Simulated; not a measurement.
Reactions of `[CH3][Sn]([F])([F])[I]`.

Gas-phase electronic energies from the program, PBE0-D4/def2-TZVP geometries. CCSD(T)/CBS adds triple-zeta CCSD(T) − MP2 to the extrapolated MP2 energy (def2 sets, frozen cores). This one scheme is used for every species, atoms too. DFT in def2-TZVPP. No spin–orbit coupling; open shells (•) take unrestricted orbitals. Spin–orbit coupling would lower the free atoms: a little for C, F; strongly for I, Sn. def2 core potentials past Kr. For I, Sn outer-core shells are correlated without core-valence functions, so the limit isn't a true one: a few kJ/mol of doubt a bond, and 10 to 20 or more in all where bonds break to atoms. One conformer a species, not always the lowest.

| reaction | CCSD(T)/CBS(def2) (eV) |
| --- | --- |
| `[CH3][Sn]([F])([F])[I]` + `C#N` → `[CH3][Sn]([F])([F])[C]#N` + HI | 1.08 |
| `[CH3][Sn]([F])([F])[I]` → C• + 2 F• + 3 H• + I• + Sn• | ? |
| `[CH3][Sn]([F])([F])[I]` → `[F][Sn][F]` + `CI` | 1.12 |
| `[CH3][Sn]([F])([F])[I]` + HI → `[F][Sn]([F])([I])[I]` + CH₄ | -1.10 |
| `[CH3][Sn]([F])([F])[I]` + HCl → `[F][Sn]([F])([Cl])[I]` + CH₄ | -0.77 |
| `[CH3][Sn]([F])([F])[I]` → `[CH2]` (triplet) + `[F][SnH]([F])[I]` | ? |
| `[CH3][Sn]([F])([F])[I]` + `O[SiH2]F` → `CO[SiH2]F` + `[F][SnH]([F])[I]` | 1.14 |
| `[CH3][Sn]([F])([F])[I]` + H–F → `[F][Sn]([F])([F])[I]` + CH₄ | -0.35 |
| `[CH3][Sn]([F])([F])[I]` + H–F → `[CH3][Sn]([F])([F])[F]` + HI | ? |
| `[CH3][Sn]([F])([F])[I]` + `C1CO1` → `CC1CO1` + `[F][SnH]([F])[I]` | 0.35 |

(1) Fill in the missing values. (Best estimate.)

Largest T1 diagnostic: 0.017, for `[F][Sn][F]`.

## Answers

(1) Computed: `[CH3][Sn]([F])([F])[I]` → C• + 2 F• + 3 H• + I• + Sn•: +28.11 eV; `[CH3][Sn]([F])([F])[I]` → `[CH2]` (triplet) + `[F][SnH]([F])[I]`: +5.07 eV; `[CH3][Sn]([F])([F])[I]` + H–F → `[CH3][Sn]([F])([F])[F]` + HI: +0.64 eV.

Wall-clock times of runs on species here (2 to 10 atoms): PBE0-D4/def2-TZVPP single point (19 runs), 0.15 to 11 s each on 2 to 4 threads; PBE0-D4/def2-TZVP vibrational analysis (19 runs), 1.2 s to 3.2 min each on 2 to 4 threads, plus one NVIDIA H100 GPU for 2 of the runs. They ran on various AMD EPYC and Arm Neoverse processors (where recorded). Some hosts and some GPUs were shared, so the times are rough. The program was a development build.
